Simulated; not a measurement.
Results of a calculation; reference values are marked as such.
Species: the francium ion Fr+. Configuration: [Rn]. Level of theory: Dirac Kohn-Sham, PBE, spin-unpolarised, spherical densities, finite nucleus; Fermi nuclear charge, rms radius 5.6951 fm (a radial shooting solver on a logarithmic mesh with Libxc functionals).

Normalised radial functions P(r) = r R(r) (large component), r in bohr:

r	6p1/2	6p3/2	7s1/2
0.001296	0.0084	0.0013	0.0204
0.001785	0.0116	0.0023	0.0248
0.002458	0.0161	0.0042	0.0294
0.003413	0.0230	0.0074	0.0339
0.0047	0.0328	0.0129	0.0371
0.006472	0.0466	0.0218	0.0375
0.008913	0.0657	0.0357	0.0329
0.01237	0.0905	0.0567	0.0206
0.01704	0.1169	0.0832	-0.0003
0.02346	0.1365	0.1108	-0.0274
0.03257	0.1315	0.1259	-0.0519
0.04486	0.0794	0.1047	-0.0547
0.06177	-0.0285	0.0270	-0.0204
0.08507	-0.1523	-0.0932	0.0424
0.1181	-0.1854	-0.1739	0.0810
0.1626	-0.0311	-0.0948	0.0291
0.224	0.2122	0.1274	-0.0813
0.3109	0.2379	0.2463	-0.0985
0.4282	-0.0913	0.0296	0.0480
0.5896	-0.4054	-0.3149	0.1665
0.812	-0.2356	-0.3197	0.0452
1.127	0.3505	0.1410	-0.2055
1.552	0.7737	0.6258	-0.2468
2.138	0.7487	0.7548	0.0168
2.968	0.4310	0.5281	0.3804
4.087	0.1544	0.2347	0.5423
5.628	0.0313	0.0623	0.4252
7.75	0.0030	0.0083	0.1909
10.76	0.0001	0.0004	0.0448
14.82	0.0000	0.0000	0.0051

6p1/2: eigenvalue -20.786 eV, 4 radial nodes at r = 0.0574, 0.169, 0.399, 0.937 bohr, <r> = 2.04 bohr, 90 % of the charge inside 2.98 bohr. 6p3/2: eigenvalue -16.177 eV, 4 radial nodes at r = 0.0667, 0.188, 0.440, 1.04 bohr, <r> = 2.32 bohr, 90 % of the charge inside 3.40 bohr. 7s1/2 (empty): eigenvalue -5.937 eV, 6 radial nodes at r = 0.0170, 0.0691, 0.177, 0.393, 0.861, 2.11 bohr, <r> = 4.66 bohr, 90 % of the charge inside 6.71 bohr.

Timing: the calculation behind this took 0.2 s of wall time on one thread (processor not recorded).
